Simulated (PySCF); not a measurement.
## C5H9CuO2: core ionisation energies

Cu(CO)(OtBu), C5H9CuO2 (singlet state).
Cartesian coordinates in Å at the PBE0-D3(BJ)/def2-SVP level; atoms count from 1:
```xyz
17
C5H9CuO2 angstrom
Cu     1.0052    0.9912    1.9777
C      1.2337    1.1967    3.7390
O      1.3408    1.3012    4.8616
O      0.7877    0.8197    0.2369
C     -0.0269   -0.0135   -0.5220
C     -1.4880    0.1474   -0.0920
C      0.1324    0.3995   -1.9872
C      0.4111   -1.4697   -0.3398
H     -2.1772   -0.4556   -0.7044
H     -1.6041   -0.1625    0.9607
H     -1.7821    1.2053   -0.1702
H     -0.1593    1.4537   -2.1070
H     -0.4816   -0.2166   -2.6626
H      1.1878    0.3067   -2.2834
H      0.2916   -1.7656    0.7161
H      1.4749   -1.5719   -0.6027
H     -0.1742   -2.1667   -0.9606
```

Computed, not measured: PySCF, delta-SCF UKS SCAN, pcX-2 on the ionised atom (unc-x2c-TZVPall on a metal), pcseg-1 elsewhere, spin-free X2C. Vertical ΔSCF values, vacuum level as zero.

Task: List the computed XPS lines with their assignment.

Result: 
| atom(s) | environment | level | binding energy (eV) | 2p1/2 (eV) | above the level's lowest (eV) | count |
| --- | --- | --- | --- | --- | --- | --- |
| Cu1 | copper bonded to C and O | Cu 2p3/2 | 939.50 | 960.16 | 0.00 | 1 |
| O4 | oxygen bonded to C and Cu | O 1s | 535.90 | – | 0.00 | 1 |
| C5 | carbon bonded to 3 C and O | C 1s | 291.30 | – | +1.34 | 1 |
| C6/C7/C8 | carbon bonded to C and 3 H | C 1s | 289.96 | – | 0.00 | 3 |

Lowest listed C 1s: C6/C7/C8, bonded to C and 3 H. Highest, 1.34 eV above it: C5, bonded to O and 3 C.

Task: Which photon energy gives electrons from C 1s of C6/C7/C8 a kinetic energy of 50 eV, and what is their de Broglie wavelength?

Result: hν = 289.96 + 50 = 339.96 eV, recoil neglected; λ = 12.264 Å/√(E/eV) = 1.73 Å.

Topologically equivalent atoms share the value of their first member; where this conformer doesn't relate them by symmetry, their own values could differ. The list is incomplete; no value stands for C 1s of C2 or O 1s of O3 (hole states with ⟨S²⟩ of 1 or more are left out). The 2p values add to the ΔSCF energy of one spin-free hole a correction within the shell (spin–orbit coupling, ligand field). 2p1/2 minus 2p3/2 (ligand field included): Cu 20.66 eV. Satellites of the metal's 2p lines aren't described. Isolated species at its PBE0-D3(BJ)/def2-SVP geometry, gas phase. Metal 2p energies of this one-determinant scheme are less reliable than its 1s energies.

Cost: the PySCF run behind this (17 atoms in its input) needed 2.2 min on one thread of Arm Neoverse V1, with a peak memory of 0.86 GiB. The host was shared, so the time is rough.
